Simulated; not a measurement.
Two isomers of C2H7FSSi: A = `C[SiH2]C(F)S`, B = `C[Si](C)(F)S`.

Gas-phase electronic energies from the program, PBE0-D4/def2-TZVP geometries. CCSD(T)/CBS adds triple-zeta CCSD(T) − MP2 to the extrapolated MP2 energy (def2 sets, frozen cores). Functionals use def2-TZVPP. B3LYP here is the variant with VWN-RPA as its local correlation; programs differ in this. Each species was taken in one conformer, which may not be the lowest.

Which is lower in electronic energy at CCSD(T)/CBS, and by how much? (Best estimate.)

Computed: B, by 364.4 kJ/mol.

Give E(B) − E(A) in kJ/mol with B2PLYP, HF/def2-TZVPP, MP2/def2-TZVPP, ωB97M-V, CCSD/def2-TZVPP, B3LYP-D4, BLYP-D4. (Best estimate.)

The program gave: B2PLYP -359.9, HF/def2-TZVPP -369.2, MP2/def2-TZVPP -373.6, ωB97M-V -357.9, CCSD/def2-TZVPP -362.9, B3LYP-D4 -351.7, BLYP-D4 -339.9. None reverses the order clearly.

Does the order hold for the free energy at 298.15 K (harmonic terms from PBE0-D4)? (Estimate.)

The program gave: Yes: G(B) − G(A) = -357.8 kJ/mol, for one conformer each. Modes under 60 cm⁻¹, often nearly free rotors, make the harmonic entropy too high.

Largest T1 diagnostic: 0.012.

At CCSD(T), def2-SVP lies +34.0 kJ/mol from the extrapolated value and def2-TZVPP +4.9 kJ/mol. From PBE to PBE0 (25 % exact exchange), in def2-TZVPP and without D4, E(B) − E(A) moves by −13.5 kJ/mol.

Wall times of runs on species here (12 atoms): BLYP-D4/def2-TZVPP single point (2 runs), 2.4 to 3.1 s each; CCSD(T)/def2-SVP single point (2 runs), 6 to 8 s each; B97M-V/def2-TZVPP single point (2 runs), 11 to 13 s each; PBE0-D4/def2-TZVP vibrational analysis (2 runs), 3 to 3.7 min each. They ran on 4 threads of Arm Neoverse V1 (where recorded). Some hosts were shared, so the times are rough. The program was a development build.
